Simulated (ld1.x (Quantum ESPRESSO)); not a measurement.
## Debugging a pseudopotential input (Pu, ld1.x (Quantum ESPRESSO) 7.5)

Command:

```bash
ld1.x < Pu.in > Pu.out
```

Input:

```
&input
   title='Pu', zed=94., rel=1, dft='PZ', iswitch=3,
   config='[Rn] 5f6 6d1 7s1 7p0',
   nld=4, rlderiv=5.10, eminld=-6.0, emaxld=5.0, deld=0.02
 /
 &inputp
   pseudotype=3, lpaw=.true., tm=.true., lloc=-2, rcloc=4.40,
   nlcc=.true., new_core_ps=.true.,
   which_augfun='PSQ', rmatch_augfun_nc=.true.,
   file_pseudopw='Pu.UPF', file_wfcaegen='ae.wfc', file_wfcncgen='nc.wfc', file_beta='beta', file_chi='chi', file_wfcusgen='us.wfc'
 /
8
6S  1  0   2.00   0.00  2.05  2.30  0.0
7S  2  0   1.00   0.00  2.05  2.30  0.0
6P  2  1   6.00   0.00  2.35  2.95  0.0
7P  3  1   0.00   0.00  2.35  2.95  0.0
6D  3  2   1.00   0.00  4.05  4.70  0.0
6D  3  3   0.00   1.25  4.05  4.70  0.0
5F  4  3   6.00   0.00  0.90  1.05  0.0
5F  4  3   0.00   2.75  0.90  1.05  0.0
 &test
   configts(1)='5f6 6s2 6p6 6d1 7s1 7p0'
 /
```

Output:

```
Program LD1 v.7.5

 %%%%%%%%%%%%%%%%%%%%%%%%%%%%%%%%%%%%%%%%%%%%%%%%%%%%%%%%%%%%%%%%%%%%%%%%%%%%%%
     Error in routine read_psconfig (6):
     ps-label wrong?
 %%%%%%%%%%%%%%%%%%%%%%%%%%%%%%%%%%%%%%%%%%%%%%%%%%%%%%%%%%%%%%%%%%%%%%%%%%%%%%

     stopping ...
```

Question: This input was made by a single change from one that runs to its end. What was changed?

Answer: The change: angular momentum of 6D typed wrongly. The program refuses the input: "read_psconfig: ps-label wrong?".
